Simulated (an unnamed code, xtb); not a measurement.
Final energies of C2H9FSi2 (drawn as C[Si](C)(F)[SiH3]), multiplicity 1 in kcal/mol relative to the start "bond Si5-H13 stretched by 0.9 A", each level at its own relaxed geometry (xtb for GFN2-xTB, else the unnamed code in def2-TZVP; the unnamed code runs restricted). A few starts can't show that the lowest structure is among them.

The structure taken as zero, at PBE0/def2-TZVP:

```xyz
14

C      1.0998    -1.4726    -0.3166
Si     0.3018     0.0443     0.4147
C      0.8506     1.5930    -0.4645
F      0.7938     0.1584     1.9489
Si    -2.0433    -0.1441     0.4499
H      0.7952    -1.6050    -1.3585
H      0.8197    -2.3731     0.2342
H      2.1894    -1.3821    -0.2912
H      0.4265     2.4852     0.0015
H      0.5347     1.5756    -1.5113
H      1.9405     1.6811    -0.4410
H     -2.5605    -0.2588    -0.9439
H     -2.4767    -1.3538     1.2019
H     -2.6714     1.0519     1.0760
```
Charge 0, spin multiplicity 1.

Some of these ends are very flat (a mode under 20 cm⁻¹), so their symmetry is not resolved and earns no star.

```csv
start,ends at PBE0 as,GFN2-xTB,PBE,PBE0
positions of Si2 and C3 exchanged,CC(F)([SiH3])[SiH3] (Cs),33.3,70.4,…
bond Si5-H13 stretched by 0.9 A,same bonds (Cs),0.0,0.0,0.0
```

Problem. Estimate the withheld PBE0 energies.

Solution. 
- positions of Si2 and C3 exchanged, PBE0: 72.2
